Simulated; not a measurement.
Reactions of `O=CCO`.

Isolated molecules relaxed with PBE0-D4/def2-TZVP; ΔE leaves out vibrations. CBS: MP2 limit from def2 TZ/QZ plus the TZ coupled-cluster correction, frozen cores. This one scheme is used for every species. Functionals use def2-TZVPP. B3LYP here is the variant with VWN-RPA as its local correlation; programs differ in this. For Br, Se outer-core shells are correlated without core-valence functions, which leaves a few kJ/mol of doubt a bond. Scalar relativity is left out up to krypton. Each species was taken in one conformer, which may not be the lowest.

| reaction | HF/CBS(def2) (kJ/mol) | B3LYP-D4 (kJ/mol) | MP2/CBS(def2) (kJ/mol) | ωB97M-V (kJ/mol) |
| --- | --- | --- | --- | --- |
| `O=CCO` + `C#CS` → `C#CSC=O` + CH₃OH | 16 | -6 | -5 | 6 |
| `O=CCO` + `B[SeH]` → `B[Se]C=O` + CH₃OH | 24 | 4 | 5 | 15 |
| `O=CCO` + `O[SiH2]O` → `OCO[SiH2]O` + `C=O` | 46 | 50 | 59 | 53 |
| `O=CCO` + `S[SiH2]Cl` → `OC[SiH](S)Cl` + `C=O` | 26 | 16 | 12 | 16 |
| `O=CCO` + `CCCCCC` → `CCCCCCCC=O` + H₂O | -34 | -35 | -54 | -38 |
| `O=CCO` + HBr → `O=CCBr` + H₂O | -10 | -15 | -32 | -14 |

(1) Give the CCSD(T)/CBS values in the same order. (Best estimate.)

Largest T1 diagnostic: 0.017, for `C#CSC=O`.

Answers

(1) Computed: 1, 10, 54, 15, -48, -24 kJ/mol.

Wall-clock times of runs on species here: PBE0-D4/def2-TZVP vibrational analysis (12 runs), 0.8 s to 2.1 min each. They ran on 2 to 4 threads of various AMD EPYC, Arm Neoverse and Intel Xeon processors (where recorded). Some shared hosts; development build.
